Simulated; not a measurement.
Excited configurations of the curium ion Cm3+: one electron is placed in a higher orbital outside [Rn] 5f6. The ground configuration is [Rn] 5f7. Method: non-relativistic Kohn-Sham, SCAN, spin-unpolarised, spherical densities, point nucleus; meta-GGA in the generalised Kohn-Sham scheme; relativity is left out, which matters for an element this heavy; computed with a radial shooting solver on a logarithmic mesh with Libxc functionals. Excitation = E - E(ground); binding = E(ion) - E, where the ion is the core of charge +4; n* = 4/sqrt(2 binding) in atomic units, and the quantum defect is n - n*.

6d: excitation (eV) 15.541; binding (eV) 30.273; n* 2.682; eigenvalue (eV) -25.524
6f: excitation (eV) 32.313; binding (eV) 13.500; n* 4.016; eigenvalue (eV) -11.423
7p: excitation (eV) 25.334; binding (eV) 20.480; n* 3.260; eigenvalue (eV) -18.183
7d: excitation (eV) 31.211; binding (eV) 14.602; n* 3.861; eigenvalue (eV) -12.789
7f: excitation (eV) 37.023; binding (eV) 8.791; n* 4.976; eigenvalue (eV) -7.651

The Delta-SCF ionisation energy is 45.814 eV (NIST Atomic Spectra Database: 37.7 eV, semi-empirical). Self-interaction in the functional shifts the binding energies and quantum defects, so they are the method's values and not measured ones. Relativity is left out here, which matters for elements this heavy. Spin polarisation and multiplet splitting are left out, so open shells lie too high by an amount that depends on their filling.

Beside tabulated values, note that spin-unpolarised runs miss the spin-polarisation part of the exchange energy of open shells.

Time and hardware: 7 timed runs behind this needed 0.17 to 0.19 s of wall time each (median 0.18 s), on one thread (processor not recorded).
